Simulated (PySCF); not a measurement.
PySCF input file for C2H11FSi3, SMILES [SiH2](CC[SiH3])[SiH2]F, PBE/def2-TZVP. The structure is a stationary point at PBE0-D3(BJ)/def2-SVP. This is a generated structure with no PubChem entry under its InChIKey; it may be hypothetical. One conformer was computed; it need not be the lowest.

```python
import numpy as np
from pyscf import gto, scf, dft, lo
from pyscf.data import radii

mol = gto.M(
    atom='''
    F     2.53123447    1.82329535   -0.11682364
    Si    2.67631924    0.20401032    0.06841748
    Si    0.52470944   -0.64872522    0.42782287
    C    -0.60261937   -0.06376750   -0.97782664
    C    -2.03175998   -0.61827210   -0.98609433
    Si   -3.12378712   -0.14717255    0.48508085
    H     3.61112512   -0.04952885    1.20483307
    H     3.28276593   -0.33954054   -1.18508226
    H     0.03118943   -0.17340962    1.75825728
    H     0.59379872   -2.14589279    0.46795676
    H    -0.60853192    1.03988965   -0.93732907
    H    -0.08992602   -0.32017426   -1.92206635
    H    -2.02068491   -1.72053342   -1.05160032
    H    -2.56160853   -0.27381657   -1.89199580
    H    -3.07283076    1.33065452    0.71398854
    H    -2.68497460   -0.83311061    1.73894224
    H    -4.53653815   -0.54553402    0.20053745
    ''',
    basis='def2-TZVP',
    charge=0,
    spin=0,
    max_memory=1600,
    verbose=4,
)
mf = dft.RKS(mol, xc='pbe').density_fit(auxbasis='def2-universal-jkfit')
mf.grids.level = 3
mf.conv_tol = 1e-10
mf.max_cycle = 100
mf.kernel()
mf.analyze()

# [left out here: the lines that compute and print the populations, bond orders and multipoles]
```

Program output:

```
PySCF version 2.14.0

[INPUT] verbose = 4
[INPUT] num. atoms = 17
[INPUT] num. electrons = 74
[INPUT] charge = 0
[INPUT] spin (= nelec alpha-beta = 2S) = 0
[INPUT] symmetry False subgroup None
[INPUT] Mole.unit = angstrom
[INPUT] Symbol           X                Y                Z      unit          X                Y                Z       unit  Magmom
[INPUT]  1 F      2.531234470000   1.823295350000  -0.116823640000 AA    4.783339905359   3.445528855693  -0.220764684475 Bohr   0.0
[INPUT]  2 Si     2.676319240000   0.204010320000   0.068417480000 AA    5.057510385504   0.385523631385   0.129290299333 Bohr   0.0
[INPUT]  3 Si     0.524709440000  -0.648725220000   0.427822870000 AA    0.991557136574  -1.225912995898   0.808468054125 Bohr   0.0
[INPUT]  4 C     -0.602619370000  -0.063767500000  -0.977826640000 AA   -1.138785566658  -0.120503110648  -1.847824546904 Bohr   0.0
[INPUT]  5 C     -2.031759980000  -0.618272100000  -0.986094330000 AA   -3.839469913052  -1.168364939460  -1.863448216686 Bohr   0.0
[INPUT]  6 Si    -3.123787120000  -0.147172550000   0.485080850000 AA   -5.903102128244  -0.278115812554   0.916669954771 Bohr   0.0
[INPUT]  7 H      3.611125120000  -0.049528850000   1.204833070000 AA    6.824037478337  -0.093595961765   2.276804528119 Bohr   0.0
[INPUT]  8 H      3.282765930000  -0.339540540000  -1.185082260000 AA    6.203528538753  -0.641638628787  -2.239480906481 Bohr   0.0
[INPUT]  9 H      0.031189430000  -0.173409620000   1.758257280000 AA    0.058939480681  -0.327696689165   3.322624715723 Bohr   0.0
[INPUT] 10 H      0.593798720000  -2.145892790000   0.467956760000 AA    1.122116953917  -4.055149665779   0.884310114539 Bohr   0.0
[INPUT] 11 H     -0.608531920000   1.039889650000  -0.937329070000 AA   -1.149958666856   1.965106638270  -1.771295230893 Bohr   0.0
[INPUT] 12 H     -0.089926020000  -0.320174260000  -1.922066350000 AA   -0.169935549272  -0.605041663535  -3.632178994742 Bohr   0.0
[INPUT] 13 H     -2.020684910000  -1.720533420000  -1.051600320000 AA   -3.818541063941  -3.251336951961  -1.987236597305 Bohr   0.0
[INPUT] 14 H     -2.561608530000  -0.273816570000  -1.891995800000 AA   -4.840738560050  -0.517438325668  -3.575353890827 Bohr   0.0
[INPUT] 15 H     -3.072830760000   1.330654520000   0.713988540000 AA   -5.806808563539   2.514572609215   1.349242796678 Bohr   0.0
[INPUT] 16 H     -2.684974600000  -0.833110610000   1.738942240000 AA   -5.073866645414  -1.574350884369   3.286124580038 Bohr   0.0
[INPUT] 17 H     -4.536538150000  -0.545534020000   0.200537450000 AA   -8.572814657141  -1.030909889433   0.378960858219 Bohr   0.0

nuclear repulsion = 425.132585522713
number of shells = 116
number of NR pGTOs = 415
number of NR cGTOs = 270
basis = def2-TZVP
ecp = {}


******** <class 'pyscf.df.df_jk.DFRKS'> ********
method = DFRKS
initial guess = minao
damping factor = 0
level_shift factor = 0
DIIS = <class 'pyscf.scf.diis.CDIIS'>
diis_start_cycle = 1
diis_space = 8
diis_damp = 0
SCF conv_tol = 1e-10
SCF conv_tol_grad = None
SCF max_cycles = 100
direct_scf = False
XC library pyscf.dft.libxc version 7.1.2
    S. Lehtola, C. Steigemann, M. J. T. Oliveira, and M. A. L. Marques,  SoftwareX 7, 1–5 (2018)
XC functionals = pbe
    J. P. Perdew, K. Burke, and M. Ernzerhof,  Phys. Rev. Lett. 77, 3865 (1996)
    J. P. Perdew, K. Burke, and M. Ernzerhof,  Phys. Rev. Lett. 78, 1396 (1997)
    J. P. Perdew, K. Burke, and M. Ernzerhof,  Phys. Rev. Lett. 77, 3865 (1996)
    J. P. Perdew, K. Burke, and M. Ernzerhof,  Phys. Rev. Lett. 78, 1396 (1997)
radial grids:
    Treutler-Ahlrichs [JCP 102, 346 (1995); DOI:10.1063/1.469408] (M4) radial grids

becke partition: Becke, JCP 88, 2547 (1988); DOI:10.1063/1.454033
pruning grids: <function nwchem_prune>
grids dens level: 3
symmetrized grids: False
atomic radii adjust function: <function treutler_atomic_radii_adjust>
small_rho_cutoff = 0
Set gradient conv threshold to 1e-05
Initial guess from minao.
tot grids = 207928
init E= -1050.4954103856
  HOMO = -0.295040383843186  LUMO = -0.0860484869119325  gap/eV = 5.68696
cycle= 1 E= -1050.51228389281  delta_E= -0.0169  |g|= 0.759  |ddm|= 2.98
  HOMO = -0.191380837751407  LUMO = -0.0413141687446434  gap/eV = 4.08352
cycle= 2 E= -1050.07919700752  delta_E= 0.433  |g|= 1.69  |ddm|= 1.65
  HOMO = -0.24489006458707  LUMO = -0.0485270723635565  gap/eV = 5.34331
cycle= 3 E= -1050.62137381688  delta_E= -0.542  |g|= 0.166  |ddm|= 1.23
  HOMO = -0.253565721762879  LUMO = -0.0539450007162532  gap/eV = 5.43196
cycle= 4 E= -1050.62522848937  delta_E= -0.00385  |g|= 0.0966  |ddm|= 0.165
  HOMO = -0.253946355082404  LUMO = -0.0552690106813619  gap/eV = 5.40629
cycle= 5 E= -1050.62716257307  delta_E= -0.00193  |g|= 0.0207  |ddm|= 0.0774
  HOMO = -0.253630700940408  LUMO = -0.0544167207529254  gap/eV = 5.42089
cycle= 6 E= -1050.62730247814  delta_E= -0.00014  |g|= 0.00437  |ddm|= 0.0214
  HOMO = -0.253535476053444  LUMO = -0.0544029935627704  gap/eV = 5.41867
[...]
pop of  3 C 3dxy          0.00052
pop of  3 C 3dyz          0.00041
pop of  3 C 3dz^2         0.00035
pop of  3 C 3dxz          0.00108
pop of  3 C 3dx2-y2       0.00077
pop of  3 C 4dxy          0.00017
pop of  3 C 4dyz          0.00013
pop of  3 C 4dz^2         0.00041
pop of  3 C 4dxz          0.00027
pop of  3 C 4dx2-y2       0.00034
pop of  3 C 4f-3          0.00064
pop of  3 C 4f-2          0.00005
pop of  3 C 4f-1          0.00033
pop of  3 C 4f+0          0.00007
pop of  3 C 4f+1          0.00065
pop of  3 C 4f+2          0.00004
pop of  3 C 4f+3          0.00004
pop of  4 C 1s            1.99985
pop of  4 C 2s            1.05573
pop of  4 C 3s            0.00137
pop of  4 C 4s            0.00180
pop of  4 C 5s            0.00014
pop of  4 C 2px           1.05340
pop of  4 C 2py           1.12035
pop of  4 C 2pz           1.17668
pop of  4 C 3px           0.00132
pop of  4 C 3py           0.00152
pop of  4 C 3pz           0.00149
pop of  4 C 4px           0.00067
pop of  4 C 4py           0.00035
pop of  4 C 4pz           0.00032
pop of  4 C 3dxy          0.00054
pop of  4 C 3dyz          0.00033
pop of  4 C 3dz^2         0.00044
pop of  4 C 3dxz          0.00107
pop of  4 C 3dx2-y2       0.00079
pop of  4 C 4dxy          0.00015
pop of  4 C 4dyz          0.00015
pop of  4 C 4dz^2         0.00032
pop of  4 C 4dxz          0.00029
pop of  4 C 4dx2-y2       0.00027
pop of  4 C 4f-3          0.00065
pop of  4 C 4f-2          0.00006
pop of  4 C 4f-1          0.00035
pop of  4 C 4f+0          0.00003
pop of  4 C 4f+1          0.00068
pop of  4 C 4f+2          0.00005
pop of  4 C 4f+3          0.00003
pop of  5 Si 1s           1.99998
pop of  5 Si 2s           1.99955
pop of  5 Si 3s           1.09613
pop of  5 Si 4s           0.00297
pop of  5 Si 5s           0.00025
pop of  5 Si 2px          1.99978
pop of  5 Si 2py          1.99978
pop of  5 Si 2pz          1.99978
pop of  5 Si 3px          0.81227
pop of  5 Si 3py          0.84275
pop of  5 Si 3pz          0.77548
pop of  5 Si 4px          0.00582
pop of  5 Si 4py          0.00718
pop of  5 Si 4pz          0.00728
pop of  5 Si 5px          0.00079
pop of  5 Si 5py          0.00049
pop of  5 Si 5pz          0.00069
pop of  5 Si 6px          0.00009
pop of  5 Si 6py          0.00008
pop of  5 Si 6pz          0.00010
pop of  5 Si 3dxy         0.00235
pop of  5 Si 3dyz         0.00360
pop of  5 Si 3dz^2        0.00479
pop of  5 Si 3dxz         0.00458
pop of  5 Si 3dx2-y2      0.00664
pop of  5 Si 4dxy         0.00042
pop of  5 Si 4dyz         0.00120
pop of  5 Si 4dz^2        0.00203
pop of  5 Si 4dxz         0.00086
pop of  5 Si 4dx2-y2      0.00248
pop of  5 Si 4f-3         0.00054
pop of  5 Si 4f-2         0.00006
pop of  5 Si 4f-1         0.00045
pop of  5 Si 4f+0         0.00010
pop of  5 Si 4f+1         0.00049
pop of  5 Si 4f+2         0.00028
pop of  5 Si 4f+3         0.00011
pop of  6 H 1s            1.07770
pop of  6 H 2s            0.00371
pop of  6 H 3s            0.00086
pop of  6 H 2px           0.00150
pop of  6 H 2py           0.00021
pop of  6 H 2pz           0.00221
pop of  7 H 1s            1.08315
pop of  7 H 2s            0.00358
pop of  7 H 3s            0.00090
pop of  7 H 2px           0.00065
pop of  7 H 2py           0.00046
pop of  7 H 2pz           0.00279
pop of  8 H 1s            1.06070
pop of  8 H 2s            0.00295
pop of  8 H 3s            0.00051
pop of  8 H 2px           0.00038
pop of  8 H 2py           0.00032
pop of  8 H 2pz           0.00224
pop of  9 H 1s            1.06554
pop of  9 H 2s            0.00284
pop of  9 H 3s            0.00060
pop of  9 H 2px           0.00002
pop of  9 H 2py           0.00287
pop of  9 H 2pz           0.00003
pop of  10 H 1s           0.86609
pop of  10 H 2s           0.00392
pop of  10 H 3s           0.00252
pop of  10 H 2px          0.00008
pop of  10 H 2py          0.00057
pop of  10 H 2pz          0.00014
pop of  11 H 1s           0.86897
pop of  11 H 2s           0.00372
pop of  11 H 3s           0.00245
pop of  11 H 2px          0.00020
pop of  11 H 2py          0.00011
pop of  11 H 2pz          0.00048
pop of  12 H 1s           0.87024
pop of  12 H 2s           0.00356
pop of  12 H 3s           0.00242
pop of  12 H 2px          0.00008
pop of  12 H 2py          0.00054
pop of  12 H 2pz          0.00015
pop of  13 H 1s           0.86674
pop of  13 H 2s           0.00372
pop of  13 H 3s           0.00243
pop of  13 H 2px          0.00022
pop of  13 H 2py          0.00012
pop of  13 H 2pz          0.00044
pop of  14 H 1s           1.07598
pop of  14 H 2s           0.00276
pop of  14 H 3s           0.00054
pop of  14 H 2px          0.00002
pop of  14 H 2py          0.00303
pop of  14 H 2pz          0.00009
pop of  15 H 1s           1.07424
pop of  15 H 2s           0.00261
pop of  15 H 3s           0.00054
pop of  15 H 2px          0.00031
pop of  15 H 2py          0.00068
pop of  15 H 2pz          0.00220
pop of  16 H 1s           1.07174
pop of  16 H 2s           0.00293
pop of  16 H 3s           0.00044
pop of  16 H 2px          0.00270
pop of  16 H 2py          0.00023
pop of  16 H 2pz          0.00015
 [note: PySCF takes these on meta-Lowdin orbitals]
 ** Mulliken atomic charges  **
charge of    0F =     -0.48865
charge of    1Si =      0.65784
charge of    2Si =      0.30267
charge of    3C =     -0.41063
charge of    4C =     -0.42119
charge of    5Si =      0.41778
charge of    6H =     -0.08619
charge of    7H =     -0.09153
charge of    8H =     -0.06710
charge of    9H =     -0.07188
charge of   10H =      0.12668
charge of   11H =      0.12406
charge of   12H =      0.12301
charge of   13H =      0.12633
charge of   14H =     -0.08242
charge of   15H =     -0.08059
charge of   16H =     -0.07819
Dipole moment(X, Y, Z, Debye): -0.35877, -1.26409, -0.97433
Mulliken charges [-0.3001  0.3636  0.0569 -0.2942 -0.285   0.1162 -0.0334 -0.0382 -0.0052
 -0.0229  0.1368  0.1256  0.125   0.1262 -0.0259 -0.0188 -0.0265] spin [0. 0. 0. 0. 0. 0. 0. 0. 0. 0. 0. 0. 0. 0. 0. 0. 0.]
lowdin charges [-0.0167  0.0779  0.1534 -0.4182 -0.4287  0.2291 -0.036  -0.0371 -0.0125
 -0.0166  0.1531  0.148   0.1484  0.1473 -0.0308 -0.0296 -0.031 ] spin [0. 0. 0. 0. 0. 0. 0. 0. 0. 0. 0. 0. 0. 0. 0. 0. 0.]
meta_lowdin charges [-0.4887  0.6578  0.3027 -0.4106 -0.4212  0.4178 -0.0862 -0.0915 -0.0671
 -0.0719  0.1267  0.1241  0.123   0.1263 -0.0824 -0.0806 -0.0782] spin [0. 0. 0. 0. 0. 0. 0. 0. 0. 0. 0. 0. 0. 0. 0. 0. 0.]
IAO charges [-0.5262  0.7693  0.3923 -0.5159 -0.5297  0.5501 -0.1182 -0.1243 -0.0916
 -0.0977  0.1554  0.1524  0.1514  0.1549 -0.1099 -0.1081 -0.1042] spin [0. 0. 0. 0. 0. 0. 0. 0. 0. 0. 0. 0. 0. 0. 0. 0. 0.]
bond order F1-Si2: Mayer 1.089, Wiberg (Lowdin) 1.715
bond order Si2-Si3: Mayer 0.952, Wiberg (Lowdin) 1.106
bond order Si2-C4: Mayer 0.017, Wiberg (Lowdin) 0.101
bond order Si3-C4: Mayer 1.007, Wiberg (Lowdin) 1.164
bond order Si3-C5: Mayer 0.022, Wiberg (Lowdin) 0.155
bond order C4-C5: Mayer 0.985, Wiberg (Lowdin) 1.286
bond order C4-Si6: Mayer 0.024, Wiberg (Lowdin) 0.157
bond order C5-Si6: Mayer 1.009, Wiberg (Lowdin) 1.189
bond order Si2-H7: Mayer 0.917, Wiberg (Lowdin) 0.945
bond order Si2-H8: Mayer 0.912, Wiberg (Lowdin) 0.942
bond order Si3-H9: Mayer 0.929, Wiberg (Lowdin) 0.906
bond order Si3-H10: Mayer 0.921, Wiberg (Lowdin) 0.913
bond order C4-H11: Mayer 0.933, Wiberg (Lowdin) 0.833
bond order C4-H12: Mayer 0.925, Wiberg (Lowdin) 0.833
bond order C5-H13: Mayer 0.934, Wiberg (Lowdin) 0.838
bond order C5-H14: Mayer 0.926, Wiberg (Lowdin) 0.834
bond order Si6-H15: Mayer 0.946, Wiberg (Lowdin) 0.952
bond order Si6-H16: Mayer 0.944, Wiberg (Lowdin) 0.948
bond order Si6-H17: Mayer 0.949, Wiberg (Lowdin) 0.949
dipole / D [-0.3588 -1.2641 -0.9743] traceless quadrupole (Buckingham) / D A [[-1.9809 -4.3417  3.4629]
 [-4.3417 -1.5438  1.0244]
 [ 3.4629  1.0244  3.5248]]
ESP charges [-0.2239  0.2725  0.1324 -0.1263 -0.2186  0.2157 -0.046  -0.0521 -0.0445
 -0.0576  0.0936  0.0653  0.1008  0.0857 -0.0598 -0.0651 -0.0722]
```

Self-consistency was reached.
